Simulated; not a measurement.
Program: an electronic-structure code.

input.yaml

```yaml
crystal:
  periodic: [false, false, false]
  atoms:
    - { symbol: C, position_ang: [-0.177345, 0.476078, -0.55553] }
    - { symbol: S, position_ang: [0.069019, -1.311082, -0.172805] }
    - { symbol: Ag, position_ang: [1.847034, -1.273754, 1.319535] }
    - { symbol: H, position_ang: [-0.612031, 0.553505, -1.546593] }
    - { symbol: H, position_ang: [0.802457, 1.019028, -0.457118] }
    - { symbol: H, position_ang: [-0.854822, 0.914448, 0.215324] }
basis:
  gaussian: { orbitals: def2-SVP }
hamiltonian:
  xc: lda
md:
  timestep: 0.25
  n_steps: 25
  ensemble: nve
  temperature: 500.0
  initial_velocities: maxwell_boltzmann
  seed: 896927
  masses: [{ species: H, mass: 3.016 }]
  friction: 0.01
```

Run as:

```bash
$ dft run input.yaml --threads 1 --pin off --max-ram 2048MiB --backend cpu --events-out ev --progress --plain --runs-dir out
```

Problem. Does this input run?

Solution. The program refused the input.

```
Error: invalid value for `md.friction`: only applies to ensemble: nvt_langevin or npt_langevin — drop it or switch ensemble
```

The LDA/def2-SVP dynamics run behind this (6 atoms in its input) lasted 0.03 s of wall time on one thread of Arm Neoverse V1. The host was shared, so the time is rough. The program was a development build.
